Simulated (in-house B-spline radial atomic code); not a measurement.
Atomic self-consistent-field run: Fr VI (Fr5+). Computed with an all-electron radial atomic-structure program (B-spline basis): Dirac-Kohn-Sham PBEsol, spherical fractional occupations, Fermi nucleus of rms radius 5.6951 fm.

Command:
```bash
python run_scf.py task.json out
```
Settings (nuclear radius in fm, mass in u):
```
Z                87
configuration    [Xe] 4f14 5d10 6s2 6p2
hamiltonian      dirac
method           pbesol
spin_polarised   False
nucleus          fermi
rms_radius       5.6951
atomic_mass      223.01973
speed_of_light   137.035999084
```

Output (hartree, bohr):
```
 radial grid: 70 intervals, B-splines of order 8, outer radius 33.6842 bohr

 iter        energy (Eh)    residual
    1      -24300.778301    1.20e+00
    2      -24305.193219    2.65e-01
    3      -24306.423094    5.96e-02
    4      -24306.497233    1.71e-02
    5      -24306.503740    7.52e-03
    6      -24306.504987    8.07e-04
    7      -24306.504995    2.15e-04
    8      -24306.504996    9.51e-06
    9      -24306.504996    6.23e-07

 total energy                    -24306.50500
 kinetic                           28933.6575
 electron-nucleus                 -61868.2399
 Hartree                            9052.8928
 exchange-correlation               -424.8155

 first-order corrections (not in the total)
   Gaunt                            34.3030
   retardation                      -3.6331
   frequency dependence             -0.7503
   self-energy                      26.7442
   Uehling                          -6.1441
   Wichmann-Kroll                    0.3057
   recoil                            0.0348

 orbital      occ     eigenvalue          <r>       <r^2>       <1/r>     <1/r^2>       r_max    small
 1s1/2      2.000     -3716.1944     0.014809 0.000305938     111.231     32470.3    0.008957  1.12e-01
 2s1/2      2.000      -680.8754    0.0615025  0.00454798     27.8099     4924.12     0.05279  2.61e-02
 2p1/2      2.000      -655.9076    0.0501174   0.0031657     27.7825     1565.44     0.03816  2.62e-02
 2p3/2      4.000      -549.0668    0.0596717  0.00433811     21.3623     625.751     0.04646  2.26e-02
 3s1/2      2.000      -169.4279     0.159919   0.0294132     10.1697     1149.44      0.1487  8.87e-03
 3p1/2      2.000      -157.9887     0.150632   0.0265532     10.0856     376.157       0.138  8.83e-03
 3p3/2      4.000      -133.7485     0.167936   0.0327717     8.39638     152.673      0.1546  7.78e-03
 3d3/2      4.000      -115.0730     0.145304   0.0247784     8.29961     86.6571      0.1195  7.67e-03
 3d5/2      6.000      -110.0191     0.150486   0.0264486     7.94004      77.707      0.1239  7.40e-03
 4s1/2      2.000       -42.4809     0.350156    0.138552      4.3446     307.007      0.3323  3.14e-03
 4p1/2      2.000       -37.4015     0.349569      0.1392     4.23747     99.1343      0.3288  3.04e-03
 4p3/2      4.000       -31.2647     0.385043    0.168457     3.65366     40.5716      0.3618  2.64e-03
 4d3/2      4.000       -23.0187     0.385016    0.171025     3.46692     21.8618      0.3509  2.43e-03
 4d5/2      6.000       -21.8763     0.396003    0.180692     3.34067     19.5957      0.3607  2.33e-03
 5s1/2      2.000       -10.0882     0.749936    0.629142      1.8766     73.4829      0.7047  9.36e-04
 5p1/2      2.000        -8.2162     0.787852    0.697627      1.7627      22.378      0.7306  8.47e-04
 5p3/2      4.000        -6.8927      0.86962    0.849485     1.54974     9.27346      0.8037  7.15e-04
 4f5/2      6.000       -11.0925     0.394281    0.183731      3.0444      11.337       0.312  1.98e-03
 4f7/2      8.000       -10.8122     0.399981    0.188957      2.9968     10.9527      0.3163  1.94e-03
 5d3/2      4.000        -4.1745      1.00573     1.15089     1.31263     4.15645      0.8913  5.34e-04
 5d5/2      6.000        -3.9878      1.03619     1.22146     1.26753     3.72047       0.917  5.06e-04
 6s1/2      2.000        -2.8559      1.65374     3.03912    0.796151     14.9065       1.537  2.27e-04
 6p1/2      0.667        -2.3212      1.82572     3.71134    0.714422     4.19497       1.683  1.87e-04
 6p3/2      1.333        -2.0814      1.99744     4.43616     0.64427     1.83807       1.851  1.60e-04
```

Time taken, with all properties: 2.5 s on 1 thread of Arm Neoverse V1, with other jobs on the host.

For the Dirac Hamiltonian the kinetic term is c α·p + (β - 1)c².
